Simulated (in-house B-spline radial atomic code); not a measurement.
Ionising No LXV (No64+) with different functionals

Computed with an all-electron radial atomic-structure program (B-spline basis): scalar-relativistic (spin-free X2C) Hamiltonian, Fermi nucleus of rms radius 5.89892 fm, spin-polarised at highest spin, spherical fractional occupations for the functionals, the average over the highest-spin determinants for Hartree-Fock. The ionisation energy is the difference of two self-consistent energies, [Kr] 4d2 → [Kr] 4d1, without Breit or QED terms; ε is the level of the shell that loses the electron (its least bound occupied spin orbital). There is no spin-orbit coupling in this Hamiltonian.

Hybrids are left out here: with spherical fractional occupations of an open shell their exact exchange keeps a self-interaction that integer-occupation calculations don't have.

```tsv
method	rung	ΔSCF (eV)	-ε(4d) (eV)
Hartree-Fock	Hartree-Fock	4356.3	4357.2
RPBE	GGA	4359.2	4316.1
M06-L	meta-GGA	?	?
SCAN	meta-GGA	4358.0	4315.7
TPSS	meta-GGA	?	?
```

Q: What does TPSS give?

A: ΔSCF 4358.4 eV, and -ε(4d) = 4315.5 eV.

Q: What does M06-L give?

A: ΔSCF 4358.8 eV, and -ε(4d) = 4316.7 eV.

Q: How do they compare with the NIST value?

A: NIST lists 4413 eV ± 24 (tabulated theory, ground level to ground level). Errors run from -56.7 to -53.8 eV. The correlated functionals all miss on the same side by more than they spread, so the cause is common to them (spin-orbit coupling, Breit-QED terms, multiplet and fine-structure energies, or a listed next ion that isn't the cheapest removal here) and closeness doesn't rank the functionals. Hartree-Fock also lacks correlation.

Timing: 5 timed runs behind this took 0.2 to 2.4 s of wall time each (median 0.32 s), on one thread (processor not recorded).
